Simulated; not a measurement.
Species: Np V. Configuration: [Rn] 5f1 6d2 (not the ground configuration). Method: Dirac Kohn-Sham, SOGGA, spin-unpolarised, spherical densities, finite nucleus; open shells are shared between the two j in proportion to 2j + 1; Fermi nuclear charge, rms radius 5.7436 fm; computed with a radial shooting solver on a logarithmic mesh with Libxc functionals.

Radial electron density D(r) = 4 pi r^2 rho(r):

```
   r/bohr * D(r) (the largest magnitude, 177, reaches the edge; | marks zero)
 0.001792 |              *
 0.002428 |                    *
 0.003291 |                            *
 0.004424 |                                   *
 0.005996 |                                         *
 0.008126 |                                            *
  0.01093 |                                           *
  0.01481 |                                        *
  0.01991 |                                       *
  0.02698 |                                             *
  0.03657 |                                                      *
  0.04916 |                                                     *
  0.06663 |                                             *
   0.0903 |                                                *
   0.1214 |                                                     *
   0.1645 |                                       *
   0.2212 |                                 *
   0.2998 |                                      *
   0.4063 |                        *
   0.5463 |             *
   0.7404 |          *
   0.9954 |     *
    1.349 |   *
    1.828 | *
    2.458 |*
    3.331 *
    4.515 *
     6.07 *
```

D(r) has 4 maxima, at r = 0.00866, 0.0416, 0.116, 0.286 bohr, and minima at 0.0178, 0.0728, 0.204 bohr, inside which lie 2.08, 10.85, 30.06 electrons.

Cost: the calculation behind this took 0.21 s (wall time) on one thread (processor not recorded).
